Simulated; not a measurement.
Cn, configuration [Rn] 5f13 6d10 7s2 7p1 (a chosen configuration; the ground configuration is not known).

Method: Dirac Kohn-Sham, LDA (Slater exchange, Perdew-Wang correlation), spin-unpolarised, spherical densities, point nucleus; open shells are shared between the two j in proportion to 2j + 1; computed with a radial shooting solver on a logarithmic mesh with Libxc functionals.

Energy parts (hartree):
total: -47498.0470
kinetic: 69554.1636
electron-nucleus: -133239.9421
Hartree: 16869.6634
exchange-correlation: -681.9319

Orbitals (lengths in bohr, moments of r in powers of bohr):
| orbital | occ. | eigenvalue (hartree) | <r^2> | <r^4> | <1/r> |
|---|---|---|---|---|---|
| 1s1/2 | 2 | -7086.460 | 0.0001387 | 6.086e-08 | 192.3 |
| 2s1/2 | 2 | -1440.534 | 0.001974 | 7.308e-06 | 51.40 |
| 2p1/2 | 2 | -1394.904 | 0.001281 | 3.867e-06 | 50.96 |
| 2p3/2 | 4 | -994.4989 | 0.002435 | 0.00001174 | 28.74 |
| 3s1/2 | 2 | -385.6631 | 0.01311 | 0.0002653 | 17.84 |
| 3p1/2 | 2 | -365.5620 | 0.01151 | 0.0002164 | 17.64 |
| 3p3/2 | 4 | -268.7205 | 0.01752 | 0.0004815 | 11.71 |
| 3d3/2 | 4 | -240.6795 | 0.01281 | 0.0002894 | 11.61 |
| 3d5/2 | 6 | -224.2455 | 0.01433 | 0.0003537 | 10.75 |
| 4s1/2 | 2 | -110.1977 | 0.05909 | 0.005002 | 7.539 |
| 4p1/2 | 2 | -100.7928 | 0.05761 | 0.004867 | 7.386 |
| 4p3/2 | 4 | -73.20631 | 0.08188 | 0.009683 | 5.370 |
| 4d3/2 | 4 | -59.59365 | 0.07768 | 0.009162 | 5.205 |
| 4d5/2 | 6 | -55.17228 | 0.08453 | 0.01079 | 4.897 |
| 4f5/2 | 6 | -37.29659 | 0.07235 | 0.008824 | 4.686 |
| 4f7/2 | 8 | -35.99598 | 0.07535 | 0.009519 | 4.571 |
| 5s1/2 | 2 | -28.78106 | 0.2282 | 0.07226 | 3.472 |
| 5p1/2 | 2 | -24.66397 | 0.2379 | 0.07966 | 3.343 |
| 5p3/2 | 4 | -16.71890 | 0.3345 | 0.1573 | 2.563 |
| 5d3/2 | 4 | -11.01468 | 0.3768 | 0.2074 | 2.362 |
| 5d5/2 | 6 | -9.89504 | 0.4106 | 0.2464 | 2.234 |
| 5f5/2 | 5.57143 | -3.16049 | 0.5613 | 0.5211 | 1.870 |
| 5f7/2 | 7.42857 | -2.92242 | 0.5881 | 0.5742 | 1.822 |
| 6s1/2 | 2 | -5.33999 | 0.9386 | 1.231 | 1.547 |
| 6p1/2 | 2 | -3.86476 | 1.076 | 1.655 | 1.427 |
| 6p3/2 | 4 | -2.17007 | 1.643 | 3.934 | 1.090 |
| 6d3/2 | 4 | -0.55148 | 2.888 | 14.22 | 0.8259 |
| 6d5/2 | 6 | -0.41745 | 3.408 | 20.50 | 0.7600 |
| 7s1/2 | 2 | -0.45875 | 6.120 | 58.29 | 0.5558 |
| 7p1/2 | 0.333333 | -0.17873 | 10.45 | 191.3 | 0.4280 |
| 7p3/2 | 0.666667 | -0.06890 | 23.44 | 1022 | 0.2835 |

The highest occupied level is 7p3/2 at -1.875 eV. The density falls to 0.001 e/bohr^3 at r = 4.56 bohr.

Cost: the run behind this needed 0.3 s (wall time) on one thread (processor not recorded).
